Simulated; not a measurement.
A set of 12 reactions (ligand exchange), with CCSD(T)/CBS values in kJ/mol:

```tsv
reaction	ΔE
`C[Si@@H](O)[Si@H](O)Cl` + HBr → `O[SiH](Cl)Br` + `C[SiH2]O`	-113.7
`F[BH][SnH2][SiH3]` + `N[SiH3]` → `[SiH3][NH][SnH2][SiH3]` + `BF`	-22.0
`[CH3][GeH]([F])[SeH]` + `CCO` → `CC[O][GeH]([CH3])[F]` + H₂Se	14.3
`C[S][Mg][Cl]` + `[SiH3]N[SiH3]` → `[SiH3][N]([SiH3])[Mg][Cl]` + CH₃SH	14.3
`[CH3][In]([NH2])[O][SiH3]` + `C=C[Si](N)(O)Cl` → `C=C[Si](N)(Cl)O[SiH3]` + `[CH3][In]([NH2])[OH]`	4.5
`[CH3][SnH]([NH2])[Cl]` + H–F → `[CH3][SnH]([NH2])[F]` + HCl	34.7
`[Cl][Ga]([Cl])[I]` + NH₃ → `[NH2][Ga]([Cl])[Cl]` + HI	80.8
`C=C[SiH2]N` + `N[SiH](N)Cl` → `N[SiH2]N[SiH](N)Cl` + `C=C`	-73.1
`CS[Si]S` + HBr → `S[Si]Br` + CH₃SH	-26.7
`C[SiH](N)Cl` + NH₃ → `C[SiH](N)N` + HCl	55.6
`NC[SiH2]P` + `C[SeH]` → `C[Se]P` + `NC[SiH3]`	0.9
`[AlH2][B]([SiH3])[SiH3]` + `O[SiH2]O` → `O[SiH2][O][AlH2]` + `[SiH3]B[SiH3]`	-160.5
```

Calculated with an electronic-structure code (gas phase, PBE0-D4/def2-TZVP geometries, no zero-point term in ΔE). CBS: MP2 limit from def2 TZ/QZ plus the TZ coupled-cluster correction, frozen cores. This one scheme is used for every species. Functionals use def2-TZVPP. B3LYP here is the variant with VWN-RPA as its local correlation; programs differ in this. def2 core potentials past Kr. For Br, Ga, Ge, I, In, Mg, Se, Sn outer-core shells are correlated without core-valence functions, which leaves a few kJ/mol of doubt a bond. Scalar relativity is left out up to krypton. Each species was taken in one conformer, which may not be the lowest.

Task: Give the mean, mean absolute and largest difference (level minus CCSD(T)/CBS, kJ/mol) for: r2SCAN-D4, PBE0-D4, B3LYP-D4, ωB97X-V, PBE0, B3LYP, HF/def2-TZVPP, SCS-MP2/def2-TZVPP, CCSD/def2-TZVPP, CCSD(T)/def2-TZVPP, HF/def2-QZVPP, MP2/def2-QZVPP, SCS-MP2/def2-QZVPP, HF/CBS(def2). (An estimate is asked.)

Result: The calculation gave: 
```json
{"level": "r2SCAN-D4", "mean": "3.0", "mean absolute": "4.1", "largest": "11.3"}
{"level": "PBE0-D4", "mean": "6.9", "mean absolute": "6.9", "largest": "16.3"}
{"level": "B3LYP-D4", "mean": "0.6", "mean absolute": "3.4", "largest": "7.9"}
{"level": "ωB97X-V", "mean": "0.4", "mean absolute": "3.1", "largest": "-8.3"}
{"level": "PBE0", "mean": "6.9", "mean absolute": "7.3", "largest": "19.3"}
{"level": "B3LYP", "mean": "0.7", "mean absolute": "5.6", "largest": "14.0"}
{"level": "HF/def2-TZVPP", "mean": "-4.4", "mean absolute": "8.1", "largest": "-27.6"}
{"level": "SCS-MP2/def2-TZVPP", "mean": "-3.2", "mean absolute": "3.3", "largest": "-13.0"}
{"level": "CCSD/def2-TZVPP", "mean": "-1.1", "mean absolute": "2.8", "largest": "-5.5"}
{"level": "CCSD(T)/def2-TZVPP", "mean": "-0.3", "mean absolute": "2.3", "largest": "-4.3"}
{"level": "HF/def2-QZVPP", "mean": "-5.5", "mean absolute": "8.4", "largest": "-29.8"}
{"level": "MP2/def2-QZVPP", "mean": "-1.0", "mean absolute": "3.3", "largest": "-9.5"}
{"level": "SCS-MP2/def2-QZVPP", "mean": "-3.2", "mean absolute": "3.3", "largest": "-13.1"}
{"level": "HF/CBS(def2)", "mean": "-5.7", "mean absolute": "8.5", "largest": "-30.2"}
```

The largest T1 diagnostic in the set is 0.015, for `[AlH2][B]([SiH3])[SiH3]` (customary mark 0.02).

CCSD(T)/CBS is a level of theory with its own doubt, and the functionals carry their triple-zeta basis error, so these figures describe this set and don't rank the functionals.

Wall times of runs on species here (2 to 15 atoms): PBE0-D4/def2-TZVPP single point (44 runs), 0.15 to 6.5 s each on 2 to 4 threads, plus one NVIDIA H100 GPU for 6 of the runs; r2SCAN-D4/def2-TZVPP single point (44 runs), 0.5 to 13 s each on 2 to 4 threads, plus one NVIDIA H100 GPU for 6 of the runs; wB97X-V/def2-TZVPP single point (44 runs), 0.4 to 18 s each on 2 to 4 threads, plus one NVIDIA H100 GPU for 6 of the runs; MP2/def2-QZVPP single point (31 runs), 3.4 to 51 s each on 2 to 4 threads, plus one NVIDIA H100 GPU for 6 of the runs; CCSD(T)/def2-TZVPP single point (44 runs), 0.25 s to 4.8 min each on 2 to 4 threads, plus one NVIDIA H100 GPU for 9 of the runs; PBE0-D4/def2-TZVP vibrational analysis (35 runs), 1.2 s to 5.3 min each on 2 to 4 threads, plus one NVIDIA H100 GPU for 2 of the runs. They ran on various AMD EPYC, Arm Neoverse and Intel Xeon processors (where recorded). Some hosts and some GPUs were shared, and the program was a development build.
